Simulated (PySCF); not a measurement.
Compound: C9H7 (charge -1).
SMILES: `c1ccc2[cH-]ccc2c1`

The closed-shell ground state was solved at several levels (PySCF, density fitting, gas phase, non-relativistic). Geometry: GFN2-xTB; no solvent, vibrations or thermal averaging. No diffuse functions stand in pcSseg-1, which bears on an anion's orbital energies.

```json
{"level": "CAM-B3LYP/def2-SVPD", "basis functions": "236", "HOMO (eV)": "-1.21", "LUMO (eV)": "5.10", "gap (eV)": "6.31"}
{"level": "PBE0/pcSseg-1", "basis functions": "188", "HOMO (eV)": "-0.03", "LUMO (eV)": "4.64", "gap (eV)": "4.67"}
```

Problem. What might PBE0/def2-SVPD (236 basis functions) give for the same quantities?

Solution. HOMO -0.12 eV, LUMO 4.46 eV, gap 4.58 eV.

Problem. Over all these levels, which gives the widest orbital gap and which the narrowest?

Solution. CAM-B3LYP/def2-SVPD (range-separated hybrid) has the widest, 6.31 eV, and PBE0/def2-SVPD (global hybrid, 25 % exact exchange) the narrowest, 4.58 eV. The two share the basis. From the narrowest to the widest the HOMO moves by -1.09 eV and the LUMO by +0.64 eV.

Wall times with 16 atoms in the input: PBE0/pcSseg-1 NMR shielding, 48 s on one thread of Arm Neoverse V1; TDDFT CAM-B3LYP/def2-SVPD, 50 s on one thread (processor not recorded); TDDFT PBE0/def2-SVPD, 65 s on one thread of Arm Neoverse V1. The times give a sense of scale, and aren't a controlled comparison. Some hosts were shared, so the times are rough.
